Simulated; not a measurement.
trans-ReMe(PMe2Ph)(CO)4 (C₁₃H₁₄O₄PRe), 33 atoms. Hardware: 2 threads of AMD EPYC 7R13 on a shared host and a share (18 GiB) of an NVIDIA H100 80GB HBM3.

In the def2 sets Re takes a core potential; there is no spin–orbit coupling. Correlated methods freeze 22 core orbitals; core or outer-core shells of Re are correlated, in sets that lack core-valence functions. Single mean-field runs in def2-TZVP are fitted with def2-universal-jkfit.

How many basis functions does each of these runs have, and roughly what does it cost? r2SCAN-D4/def2-SVP, charge 0 singlet, relaxation, 7 steps; PBE-D4/def2-TZVP, charge 0 singlet, energy and forces, from earlier orbitals; RPA@PBE/def2-SVP, charge 0 singlet, energy, from earlier orbitals; r2SCAN-D4/def2-TZVP, charge 0 singlet, energy, from earlier orbitals; revPBE-D4/def2-TZVP, charge 0 singlet, energy, from earlier orbitals; MP2/def2-SVP, charge 0 singlet, energy, from earlier orbitals; PBE-D4/def2-SVP, charge 0 singlet, energy, from earlier orbitals; PBE0-D4/def2-SVP, charge 0 singlet, energy, from earlier orbitals; PBE0-D4/def2-TZVP, charge 0 singlet, energy, from earlier orbitals.

Other jobs shared the machine, so times can vary by a factor of up to 3.

```tsv
run	functions	fitting or Cholesky vectors	wall time	peak host memory (GiB)
PBE0-D4/def2-TZVP, charge 0 singlet, energy, from earlier orbitals	688	1890	7.5 s	1
r2SCAN-D4/def2-TZVP, charge 0 singlet, energy, from earlier orbitals	688	1890	8.5 s	1.1
MP2/def2-SVP, charge 0 singlet, energy, from earlier orbitals	358	3605	8.6 s	0.95
revPBE-D4/def2-TZVP, charge 0 singlet, energy, from earlier orbitals	688	1890	10 s	1
PBE-D4/def2-SVP, charge 0 singlet, energy, from earlier orbitals	358	3942	10 s	1
PBE-D4/def2-TZVP, charge 0 singlet, energy and forces, from earlier orbitals	688	1890	11 s	1
RPA@PBE/def2-SVP, charge 0 singlet, energy, from earlier orbitals	358	3605	12 s	1.9
PBE0-D4/def2-SVP, charge 0 singlet, energy, from earlier orbitals	358	3980	12 s	1
r2SCAN-D4/def2-SVP, charge 0 singlet, relaxation, 7 steps	358	3942	53 s	1.1
```
